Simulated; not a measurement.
Mean bond length (Å) of eight silicon and germanium compounds: PBE-D3(BJ) beside PBE0-D3(BJ), computed with an electronic-structure code for isolated molecules in the bases named; differences from unrounded values. The eight are the first of their class met in an unordered collection, after screening for sound electronic states; none was chosen by its value. Each level has its own optimised geometry.

```csv
molecule,basis,PBE0-D3(BJ),PBE-D3(BJ),difference
"CH₈ClNSi₃, SMILES N[Si@@]1(Cl)C[SiH2][SiH2]1",def2-SVP,1.610,1.621,0.011
"C₂H₉FSi₂, SMILES CC[SiH2][SiH2]F",def2-SVP,1.453,1.463,0.010
"C3H6F2Si, SMILES FC(F)=CC[SiH3]",def2-SVP,1.375,1.386,0.011
"B(SiH3)3 (BH₉Si₃), SMILES [SiH3]B([SiH3])[SiH3]",def2-SVP,1.626,1.635,0.008
"Si(Cl)2(H)(NHMe) (CH5Cl2NSi), SMILES Cl[SiH](NC)Cl",def2-SVP,1.453,1.465,0.012
"C3H7ClSi, SMILES C/C=C/[SiH2]Cl",def2-SVP,1.386,1.396,0.010
"C2H4F2Si2, SMILES F[SiH2][Si@@H](F)C#C",def2-SVP,1.577,1.589,0.011
"C2H9N3Si, SMILES C/C=N/[SiH](N)N",def2-SVP,1.281,1.292,0.011
```

PBE-D3(BJ) lies below PBE0-D3(BJ) in 0 and above it in 8 of the eight; the mean signed difference is 0.010 and the largest 0.012 Å.
